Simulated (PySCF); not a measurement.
**Working out the ionisation energy of P²⁺**

P²⁺ [Ne] 3s2 3p1 (2P) → P³⁺ [Ne] 3s2 (1S). All numbers are calculated (PySCF 2.14, the spin-free X2C one-electron Hamiltonian (Gaussian nucleus), in aug-cc-pVTZ-DK (6s5p3d2f, 50 functions)). Frozen: [Ne]. Energies in hartree (1 hartree = 27.21139 eV):

| part | P²⁺ (lower) | P³⁺ (upper) |
| --- | --- | --- |
| UHF | -340.463895 | -339.377359 |
| CCSD correlation | -0.064654 | -0.049224 |
| (T) | -0.001031 | 0.000000 |

Problem. What does Hartree-Fock give?

Solution. (-339.377359) − (-340.463895) = 1.086536 hartree = 29.566 eV.

Problem. What do CCSD and CCSD(T) give?

Solution. The CCSD correlation energies differ by 0.015430 hartree = 0.420 eV and the triples by 0.001031 hartree = 0.028 eV, so CCSD gives 29.986 eV and CCSD(T) 30.014 eV.

A first-order spin-orbit estimate adds 0.041 eV to CCSD(T) (valence), giving 30.055 eV against 30.203 eV (measured; NIST Atomic Spectra Database, ionization energies).

What remains against the reference includes basis incompleteness, the frozen core and higher excitations.
